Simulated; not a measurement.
The numbers below are computed, except where a source is named.
Ionisation of Ra+, [Rn] 7s1, to Ra2+, [Rn], under several functionals. Dirac Kohn-Sham, spin-unpolarised, spherical densities, finite nucleus; a radial shooting solver on a logarithmic mesh with Libxc functionals.

functional,E(Ra+) (hartree),Exc (hartree),IE (eV),-e(HOMO) (eV),<r> HOMO (bohr),IE error (eV)
AM05,-25026.2353,-428.9966,10.019,7.653,4.299,-0.128
SOGGA,-25031.4886,-434.2913,9.962,7.576,4.303,-0.185
Wu-Cohen GGA,-25037.0153,-439.8698,9.998,7.640,4.278,-0.149
PBE,-25038.5221,-441.3857,10.123,7.692,4.309,-0.024
revPBE,-25038.9887,-441.8571,10.018,7.580,4.332,-0.129
B86b exchange with PBE correlation,-25040.1479,-443.0267,10.119,7.715,4.300,-0.028
BLYP,-25039.7345,-442.6018,10.189,7.688,4.302,+0.042

NIST Atomic Spectra Database: 10.147 eV (measured). Closest: PBE. The Delta-SCF values span 0.23 eV, the total energies 13.91 hartree. The highest occupied level is 7s1/2. Spin polarisation and multiplet splitting are left out, so open shells lie too high by an amount that depends on their filling.

Beside tabulated values, note that spin-unpolarised runs miss the spin-polarisation part of the exchange energy of open shells.

Timing: 14 timed runs behind this needed 0.17 to 0.21 s of wall time each (median 0.18 s), on one thread (processor not recorded).
